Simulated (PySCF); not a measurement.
**Electron correlation in C (carbon, neutral)**

[He] 2s1 2p2 3s1, high-spin 5P determinant (an excited configuration). Computed with PySCF 2.14 in dyall-acv3z (15s9p4d2f, 76 functions), with scalar relativity by spin-free X2C-1e. Frozen: nothing; 6 electrons correlated; the 5 highest virtual orbitals of each spin left out.

| level | correlation energy (mhartree) |
| --- | --- |
| CCSD | -70.68 |
| (T) | -0.28 |
| CCSD(T) | -70.96 |

Diagnostics: T1 = 0.0060, D1 = 0.0190, largest double amplitude 0.030.

The outer electron is Rydberg-like, and this basis confines it to a smaller radius and binds it less than a complete one would.

Cost of the coupled-cluster step: about 16 core-seconds, for 6 correlated electrons.
